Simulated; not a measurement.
AlH5O2SSi (`[OH][Al]([SH])[O][SiH3]`). Charge 0, multiplicity 1.

Cartesian coordinates in Å:
```
O -0.338 -1.772 1.771
Al -0.619 -1.062 0.269
S -2.003 -1.949 -1.151
O 0.186 0.348 -0.128
Si 1.112 1.683 -0.179
H -0.757 -2.576 2.073
H -1.782 -0.977 -2.053
H 2.539 1.308 -0.360
H 0.972 2.462 1.079
H 0.690 2.536 -1.321
```

Q: What are the harmonic wavenumbers in cm⁻¹ at PBE0-D4/def2-TZVP (finite differences of forces, unscaled)? (Best estimate.)

A: the program gave: 15, 29, 61, 147, 228, 231, 258, 324, 424, 577, 612, 689, 733, 735, 892, 955, 958, 990, 1156, 2218, 2220, 2222, 2712, 3972.

Q: Is this a minimum?

A: Yes, all 24 modes are real.

Q: Give the ideal-gas thermochemistry at 298.15 K and 1 bar (rigid rotor, harmonic oscillator; point group C1, symmetry number 1).

A: Zero-point energy 139.7 kJ/mol; H(298) − E = 166.1 kJ/mol; entropy 414.8 J/(mol·K), of which translation 169.0, rotation 120.0, vibration 125.9; G(298) − E = 42.4 kJ/mol. Modes under 100 cm⁻¹ are hindered rotations or soft bends, so the harmonic entropy is rough.

Wall times of runs on this molecule (10 atoms): PBE0-D4/def2-TZVP relaxation, 34 s; PBE0-D4/def2-TZVP vibrational analysis, 2.4 min. They ran on 4 threads (processor not recorded). The program was a development build.
